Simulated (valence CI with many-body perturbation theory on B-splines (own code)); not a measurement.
## Level structure of Es⁸⁵⁺

Calculated by configuration interaction combined with many-body perturbation theory (CI+MBPT): four valence electrons over a frozen Dirac-Fock core [Ne], radial functions for each j: 11 s, 11 p, 9 d, 7 f, 5 g, 2 h, 1 i, with the one-electron correlation potential Σ1, the two-electron term Σ2, the three-electron term Σ3, Breit, model QED; selected CI, second order for the rest (own B-spline code, finite nucleus).

No measured spectrum was set against this ion. As an estimate, large intervals hold to a few tenths of a per cent, small ones and those within an open d or f shell to about a per cent.

Levels 1 to 45 of 77, with energies above the lowest level, (3s^2 3p1/2^2) J=0. "Leading %" is the weight of the configuration and term that name the level; weights of strongly mixed levels are sums over their largest components and can fall short. In the jj column 3d3/2^4 stands for four electrons in 3d with j = 3/2. Lifetimes count E1, E2, E3, M1 and M2 decay at the calculated energies, and are blank where another channel may lead or the interval is too uncertain; long ones can be off by a factor of two.

```
No.  Configuration  Term  J  E (eV)  Leading %  Lifetime                    Leading jj  Second component
  1         3s²3p²    ³P  0     0.0         67                    3s^2 3p1/2^2 (100 %)    32 % 3s²3p² ¹S
  2         3s²3p²    ³P  1  1509.0        100   50.8 ps      3s^2 3p1/2 3p3/2 (100 %)                  
  3         3s²3p²    ¹D  2  1521.1         66    713 ps      3s^2 3p1/2 3p3/2 (100 %)    34 % 3s²3p² ³P
  4          3s3p³   ³P°  2  1787.7         48   14.9 ps       3s 3p1/2^2 3p3/2 (97 %)    23 % 3s3p³ ⁵S°
  5          3s3p³   ¹P°  1  1819.4         22    160 fs       3s 3p1/2^2 3p3/2 (70 %)    21 % 3s3p³ ³D°
  6        3s²3p3d   ³F°  2  1827.6         74   39.6 ps       3s^2 3p1/2 3d3/2 (98 %)  19 % 3s²3p3d ¹D°
  7        3s²3p3d   ³D°  1  1903.9         36   12.8 fs       3s^2 3p1/2 3d3/2 (70 %)  23 % 3s²3p3d ¹P°
  8        3s3p²3d    ³D  1  2113.5         48   7.94 ps      3s 3p1/2^2 3d3/2 (100 %)   34 % 3s3p²3d ⁵F
  9        3s3p²3d    ³D  2  2125.0         30   7.91 ps      3s 3p1/2^2 3d3/2 (100 %)   15 % 3s3p²3d ³F
 10        3s²3p3d   ³P°  2  2167.7         47    635 fs       3s^2 3p1/2 3d5/2 (99 %)  35 % 3s²3p3d ³D°
 11        3s²3p3d   ³F°  3  2171.4         47    796 fs      3s^2 3p1/2 3d5/2 (100 %)  31 % 3s²3p3d ¹F°
 12        3s3p²3d    ³D  3  2447.1         39    766 fs      3s 3p1/2^2 3d5/2 (100 %)   16 % 3s3p²3d ⁵D
 13        3s3p²3d    ³D  2  2468.4         26    723 fs      3s 3p1/2^2 3d5/2 (100 %)   24 % 3s3p²3d ³F
 14         3s²3p²    ³P  2  3042.5         65   11.8 ps           3s^2 3p3/2^2 (99 %)    34 % 3s²3p² ¹D
 15         3s²3p²    ¹S  0  3071.8         67   15.0 ps           3s^2 3p3/2^2 (99 %)    32 % 3s²3p² ³P
 16          3s3p³   ³D°  2  3278.7         49    135 fs       3s 3p1/2 3p3/2^2 (94 %)    44 % 3s3p³ ⁵S°
 17          3s3p³   ³D°  3  3307.7         95    195 fs       3s 3p1/2 3p3/2^2 (95 %)                  
 18          3s3p³   ³P°  0  3318.7         77    135 fs       3s 3p1/2 3p3/2^2 (77 %)  22 % 3s²3p3d ³P°
 19          3s3p³   ¹D°  2  3336.5         45   65.0 fs       3s 3p1/2 3p3/2^2 (59 %)  20 % 3s²3p3d ³D°
 20          3s3p³   ³P°  1  3341.3         24   91.4 fs       3s 3p1/2 3p3/2^2 (68 %)  19 % 3s²3p3d ³P°
 21          3s3p³   ³P°  1  3363.5         34   19.6 fs       3s 3p1/2 3p3/2^2 (99 %)    26 % 3s3p³ ³S°
 22        3s²3p3d   ³F°  3  3392.3         49   30.0 fs       3s^2 3p3/2 3d3/2 (95 %)  38 % 3s²3p3d ¹F°
 23        3s²3p3d   ³P°  0  3409.2         77   18.3 fs       3s^2 3p3/2 3d3/2 (77 %)    22 % 3s3p³ ³P°
 24        3s²3p3d   ³P°  1  3409.3         36   14.0 fs       3s^2 3p3/2 3d3/2 (68 %)  27 % 3s²3p3d ³D°
 25          3s3p³   ¹D°  2  3412.1         31   11.5 fs       3s^2 3p3/2 3d3/2 (54 %)  30 % 3s²3p3d ³D°
 26        3s3p²3d    ⁵F  2  3581.4         36    681 fs   3s 3p1/2 3p3/2 3d3/2 (88 %)   15 % 3s3p²3d ³F
 27        3s3p²3d    ⁵D  0  3588.3         77   3.11 ps   3s 3p1/2 3p3/2 3d3/2 (97 %)   14 % 3s3p²3d ³P
 28        3s3p²3d    ⁵D  1  3591.3         48    997 fs  3s 3p1/2 3p3/2 3d3/2 (100 %)   24 % 3s3p²3d ⁵F
 29        3s3p²3d    ⁵F  3  3599.8         40    874 fs   3s 3p1/2 3p3/2 3d3/2 (99 %)   36 % 3s3p²3d ³F
 30            3p⁴    ³P  2  3625.0         33   84.1 fs        3p1/2^2 3p3/2^2 (50 %)       17 % 3p⁴ ¹D
 31        3s3p²3d    ³G  4  3625.4         33   7.02 ps   3s 3p1/2 3p3/2 3d3/2 (99 %)   22 % 3s3p²3d ¹G
 32        3s3p²3d    ³F  2  3643.0         49   61.1 fs   3s 3p1/2 3p3/2 3d3/2 (83 %)    11 % 3s²3d² ³F
 33            3p⁴    ¹S  0  3648.3         38   72.5 fs        3p1/2^2 3p3/2^2 (57 %)       20 % 3p⁴ ³P
 34        3s3p²3d    ³D  3  3657.7         28   26.8 fs   3s 3p1/2 3p3/2 3d3/2 (99 %)   21 % 3s3p²3d ¹F
 35        3s3p²3d    ³P  1  3665.1         26   25.3 fs   3s 3p1/2 3p3/2 3d3/2 (99 %)   19 % 3s3p²3d ⁵P
 36        3s²3p3d   ³F°  4  3668.1         99   30.4 ps       3s^2 3p3/2 3d5/2 (99 %)                  
 37        3s3p²3d    ³G  3  3668.5         33   24.6 fs   3s 3p1/2 3p3/2 3d3/2 (99 %)   19 % 3s3p²3d ³F
 38        3s3p²3d    ³D  1  3670.4         46   22.5 fs   3s 3p1/2 3p3/2 3d3/2 (99 %)   13 % 3s3p²3d ⁵P
 39        3s3p²3d    ³D  2  3675.8         18   16.5 fs   3s 3p1/2 3p3/2 3d3/2 (80 %)   12 % 3s3p²3d ⁵P
 40        3s²3p3d   ¹D°  2  3683.9         44    890 fs       3s^2 3p3/2 3d5/2 (99 %)  43 % 3s²3p3d ³P°
 41         3s²3d²    ³F  2  3707.0         21   12.9 fs   3s 3p1/2 3p3/2 3d3/2 (53 %)   20 % 3s3p²3d ³F
 42        3s²3p3d   ³D°  3  3711.2         67    380 fs       3s^2 3p3/2 3d5/2 (98 %)  30 % 3s²3p3d ¹F°
 43        3s3p²3d    ³D  1  3713.3         36   12.2 fs   3s 3p1/2 3p3/2 3d3/2 (99 %)   27 % 3s3p²3d ¹P
 44         3s²3d²    ³P  0  3718.3         24   15.5 fs           3s^2 3d3/2^2 (36 %)       21 % 3p⁴ ¹S
 45        3s²3p3d   ¹P°  1  3728.0         61    510 fs       3s^2 3p3/2 3d5/2 (98 %)  27 % 3s²3p3d ³P°
```

The ionisation energy to 3s²3p ²P°1/2 of the next ion comes out as 13814 eV (NIST: 13810 ± 220 eV (theoretical)). All 77 levels together are meant to be complete up to 4127.5 eV.

The run behind this took 3.5 min (wall time) on one thread of Arm Neoverse V1. The host was shared, so the time is rough.
